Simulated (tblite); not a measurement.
C6H11O2 (doublet state).
Z-matrix (Å and degrees, GFN2-xTB geometry), rows numbered from 1:
```
C 
C   1  1.4676
C   2  1.5262  1  111.97
C   2  1.5777  1  109.93  3   124.88
C   4  1.5227  2  112.35  1   -67.51
C   4  1.5061  2  108.23  1   169.47
O   6  1.2026  4  126.34  2    99.29
O   6  1.3439  4  111.57  2   -78.99
H   1  1.0731  2  120.36  3   168.76
H   1  1.0721  2  120.98  3   -16.99
H   2  1.1004  1  109.19  3  -121.15
H   3  1.0868  2  111.11  1   171.85
H   3  1.0876  2  109.61  1   -68.23
H   3  1.0867  2  110.76  1    51.13
H   4  1.0935  2  106.66  1    53.90
H   5  1.0869  4  110.04  2    49.67
H   5  1.0861  4  110.19  2   -71.22
H   5  1.0878  4  110.15  2   169.77
H   8  0.9701  6  110.26  4   178.17
```

All values are computed: GFN2-xTB (tblite) harmonic vibrations without scaling, gas phase. The method is semi-empirical: single wavenumbers can be off by several per cent or more. One conformer, not necessarily the lowest. Open shells enter through the occupations alone, without spin polarisation, and single modes of such species can be off by tens of per cent.

Harmonic wavenumbers (cm⁻¹): 29.6, 80.3, 150.8, 162.7, 183.7, 218.1, 243.3, 270.4, 314.8, 378.5, 433.4, 498.5, 561.4, 596.2, 629.4, 704.5, 808.4, 865.2, 901.6, 958.1, 1031.3, 1035.8, 1070.4, 1096.7, 1144.4, 1152.9, 1167.8, 1202.4, 1223.9, 1254.9, 1321.6, 1328.2, 1398.4, 1402.1, 1417.1, 1482.7, 1489.9, 1499.7, 1510.3, 1782.7, 2856.4, 2955.4, 3036.2, 3037.9, 3042.9, 3048.1, 3052.6, 3062.0, 3132.3, 3175.4, 3448.4.

A = 2935, B = 1469, C = 1390 MHz; mass 115.076 u (most abundant isotopes); point group C1, symmetry number 1; spin multiplicity 2.

Question: Zero-point energy?

Answer: Half the sum of the wavenumbers: 34425 cm⁻¹ = 411.81 kJ/mol.

Question: Entropy at 298.15 K, 1 bar (ideal gas, RRHO, classical rotation)?

Answer: Translation 168.04, rotation 118.72, vibration 123.22, spin (R ln 2) 5.76: S = 415.7 J/(mol K).

Question: And Cp and H(298.15 K) − H(0)?

Answer: Cp = 159.80 J/(mol K), of which vibrations give 126.54 (their classical limit is 51 R = 424.0); H(298.15 K) − H(0) = 29.20 kJ/mol without the zero-point energy, 19.29 from vibrations.

Question: Blend soft modes into free rotors: weight 1/[1 + (100 cm⁻¹/ν̃)⁴] for the oscillator and the rest for a rotor with moment μB/(μ + B), μ = h/(8π²ν), B = 10⁻⁴⁴ kg m². What vibrational entropy results?

Answer: 113.25 J/(mol K) in place of 123.22, which changes −T·S at 298.15 K by +2.97 kJ/mol.

Question: Which modes carry the vibrational entropy at 298.15 K?

Answer: 29.6 cm⁻¹: 24.50; 80.3 cm⁻¹: 16.25; 150.8 cm⁻¹: 11.14; 162.7 cm⁻¹: 10.54; 183.7 cm⁻¹: 9.58; 218.1 cm⁻¹: 8.26 J/(mol K); the other 45 give 42.95 together.

Question: What must be added to the electronic energy to get the Gibbs energy at 298.15 K and 1 bar?

Answer: ZPE + [H(298.15 K) − H(0)] − T·S = 411.81 + 29.20 − 123.95 = 317.06 kJ/mol.

Hindered rotation and anharmonicity are outside this model. Other conformers, if any are populated, would add a mixing term that is left out. The structure is chiral; the term R ln 2 for an equal mix with its mirror image is left out.

The run took 0.9 s wall on an Arm Neoverse N1 with one thread, on a shared host. This covers the Hessian and the dipole derivatives.
